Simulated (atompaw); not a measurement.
**How hard is this H (Z = 1) PAW (atompaw) potential?**

* Element: hydrogen (H)
* Generator: atompaw 4.2.0.5
* Type: PAW
* Functional: PBE
* Relativity: scalar-relativistic
* Frozen core: none
* Valence charge: 1
* Reference configuration: 1s1
* Partial waves: 1s (bound): rc 0.80 bohr; 1s channel at -0.15 Ry: rc 0.80 bohr; 2p channel at 0.35 Ry: rc 0.80 bohr
* Local potential: troulliermartins scheme with l = 2 at 0 Ry, radius 0.80 bohr
* Core correction: none
* Augmentation charge: sinc compensation charge, radius 0.75 bohr; PAW radius 0.80 bohr; waves and projectors: custom rrkj gramschmidtortho

The pseudo-atom Hamiltonian at the reference potential is diagonalised in spherical Bessel functions j_l(qr) that vanish at 20 bohr, with q² up to the cutoff. All-electron valence levels (Ry): 1s -0.4772.

Q: How do the lowest levels (Ry) of each channel move with the cutoff, and are there ghosts?

A:

| cutoff (Ry) | s #1 | p #1 | p #2 | d #1 | d #2 | f #1 | f #2 | Σ f·Δε (mRy) |
| --- | --- | --- | --- | --- | --- | --- | --- | --- |
| 8 | -0.4201 | 0.0293 | 0.0998 | 0.0770 | 0.1845 | 0.1190 | 0.2589 | 57.1 |
| 15 | -0.4520 | 0.0293 | 0.0998 | 0.0770 | 0.1845 | 0.1190 | 0.2589 | 25.2 |
| 21 | -0.4651 | 0.0293 | 0.0998 | 0.0770 | 0.1845 | 0.1190 | 0.2589 | 12.1 |
| 35 | -0.4740 | 0.0293 | 0.0998 | 0.0770 | 0.1845 | 0.1190 | 0.2589 | 3.2 |
| 45 | -0.4760 | 0.0293 | 0.0998 | 0.0770 | 0.1845 | 0.1190 | 0.2589 | 1.2 |
| 60 | -0.4770 | 0.0293 | 0.0998 | 0.0770 | 0.1845 | 0.1190 | 0.2589 | 0.2 |
| 400 | -0.4772 | 0.0293 | 0.0998 | 0.0770 | 0.1845 | 0.1190 | 0.2589 | 0.0 |

Result: no extra level below or beside the all-electron valence levels (s, p, d, f tested); 10 mRy is reached at 25 Ry and 1 mRy at 50 Ry.

Timing: the atompaw run behind this took 0.19 s of wall time on one thread (processor not recorded).
